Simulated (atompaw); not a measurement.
# Scattering properties, PAW (atompaw) potential for sulfur (S)

| Quantity | Value |
| --- | --- |
| Element | sulfur |
| Generator | atompaw 4.2.0.5 |
| Type | PAW |
| Functional | PBE |
| Relativity | scalar-relativistic |
| Frozen core | [Ne] |
| Valence charge | 6 |
| Reference configuration | 3s2 3p3.5 (charge +0.5) |
| Partial waves | 3s (bound): rc 1.15 bohr; 3s channel at -1.25 Ry: rc 1.15 bohr; 3p (bound): rc 1.15 bohr; 3p channel at 3.05 Ry: rc 1.15 bohr |
| Local potential | troulliermartins scheme with l = 2 at -0.5 Ry, radius 1.05 bohr |
| Core correction | smooth core density matched at 0.85 bohr |
| Augmentation charge | sinc compensation charge, radius 1.15 bohr; PAW radius 1.15 bohr; waves and projectors: custom rrkj vanderbiltortho |

The phase is arctan(r·u′/u) with u = r·R(r), unwrapped; energies in Ry, scanned from -4 to 5 Ry. A pole is an energy at which the radial function vanishes at the test radius. The pseudo phase is shifted by a multiple of π to meet the all-electron one at the reference energy, and phase errors are pseudo minus all-electron; the curves can meet again beyond the range given. Levels narrower than the energy grid can be missing from the lists of poles.

| channel | radius (bohr) | reference energy (Ry) | poles, all-electron | poles, pseudo | unbroken range about the reference energy with phases within 0.05 rad | phase error 1 Ry above the reference energy (rad) |
| --- | --- | --- | --- | --- | --- | --- |
| s | 1.16 | -1.63 | none | none | the whole range | -0.000 |
| p | 1.16 | -0.86 | none | -2.55 | above -2.4 | +0.001 |

Note: ghost states, extra bound levels that the all-electron valence spectrum of the same l lacks: s at -173.8 eV, p at -34.9 eV. A true bound ghost makes a file unfit for plane-wave use.

Phases in the p channel:

| E (Ry) | all-electron | pseudo |
| --- | --- | --- |
| -4.00 | 1.123 | 4.247 |
| -3.76 | 1.109 | 4.232 |
| -3.52 | 1.093 | 4.216 |
| -3.28 | 1.077 | 4.198 |
| -3.04 | 1.059 | 4.176 |
| -2.80 | 1.040 | 4.142 |
| -2.56 | 1.019 | 1.759 |
| -2.32 | 0.996 | 1.017 |
| -2.08 | 0.972 | 0.979 |
| -1.84 | 0.945 | 0.948 |
| -1.60 | 0.915 | 0.916 |
| -1.36 | 0.882 | 0.883 |
| -1.12 | 0.846 | 0.846 |
| -0.88 | 0.806 | 0.806 |
| -0.64 | 0.761 | 0.761 |
| -0.40 | 0.711 | 0.711 |
| -0.16 | 0.655 | 0.655 |
| 0.08 | 0.592 | 0.592 |
| 0.32 | 0.522 | 0.522 |
| 0.56 | 0.443 | 0.444 |
| 0.80 | 0.357 | 0.358 |
| 1.04 | 0.262 | 0.263 |
| 1.28 | 0.159 | 0.160 |
| 1.52 | 0.050 | 0.050 |
| 1.76 | -0.064 | -0.063 |
| 2.00 | -0.180 | -0.179 |
| 2.24 | -0.294 | -0.293 |
| 2.48 | -0.404 | -0.403 |
| 2.72 | -0.507 | -0.507 |
| 2.96 | -0.603 | -0.603 |
| 3.20 | -0.691 | -0.691 |
| 3.44 | -0.770 | -0.770 |
| 3.68 | -0.841 | -0.841 |
| 3.92 | -0.905 | -0.904 |
| 4.16 | -0.962 | -0.961 |
| 4.40 | -1.012 | -1.011 |
| 4.64 | -1.058 | -1.056 |
| 4.88 | -1.099 | -1.097 |

The atompaw run behind this took 1.2 s of wall time on one thread (processor not recorded).
